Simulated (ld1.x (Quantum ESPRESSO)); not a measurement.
**lanthanum: PAW pseudisation with BLYP, scalar-relativistic reference atom.**

| Item | Value |
| --- | --- |
| Element | lanthanum (La) |
| Generator | ld1.x (Quantum ESPRESSO) 7.5 |
| Type | PAW |
| Functional | BLYP |
| Relativity | scalar-relativistic |
| Frozen core | [Kr] 4d10 |
| Valence charge | 11 |
| Reference configuration | 4f0 5s2 5p6 5d1 6s2 6p0 |
| Partial waves | 5s (bound): rcut 2.10, rcutus 2.35 bohr; 6s (bound): rcut 2.10, rcutus 2.35 bohr; 5p (bound): rcut 2.35, rcutus 2.65 bohr; 6p (bound, empty): rcut 2.35, rcutus 2.65 bohr; 5d (bound): rcut 2.10, rcutus 2.80 bohr; 5d channel at 0.15 Ry: rcut 2.10, rcutus 2.80 bohr; 4f (bound, empty): rcut 1.85, rcutus 2.10 bohr; 4f channel at 1.05 Ry: rcut 1.85, rcutus 2.10 bohr |
| Local potential | all-electron potential smoothed inside 1.70 bohr (lloc = -1) |
| Core correction | Bessel-smoothed model core inside 1.15 bohr |
| Augmentation charge | BESSEL, radius 1.85 bohr |

All-electron outer shells of the reference configuration (BLYP, scalar-relativistic, ld1.x):

| shell | level (eV) | outermost node (bohr) | outermost maximum (bohr) |
| --- | --- | --- | --- |
| 4p | -199.61 | 0.34 | 0.63 |
| 4d | -103.54 | 0.32 | 0.68 |
| 5s | -38.70 | 0.77 | 1.41 |
| 5p | -22.14 | 0.83 | 1.58 |
| 4f | -4.12 | – | 0.75 |
| 6s | -3.52 | 1.86 | 3.79 |
| 5d | -2.90 | 0.95 | 2.24 |
| 6p | -1.20 | 2.21 | 5.05 |

Calculated quality:

| Property | Result |
| --- | --- |
| Configuration tests | test run stopped at test 3 of 7 (negative rho) |
| Lowest eigenvalue of the overlap operator | -0.10 (s channel); it is negative, so in a basis up to 400 Ry S is not positive definite and the file is unfit for use |

The ghost test of this file was not conclusive. Its overlap operator is not positive definite in a basis up to 400 Ry (lowest eigenvalue s -0.10, p -0.04), so the file is unfit for use: the generalised eigenproblem breaks down once the basis is large enough, and its test numbers describe a broken file.

Generation and tests took about 1.5 s on one core of a shared server CPU.
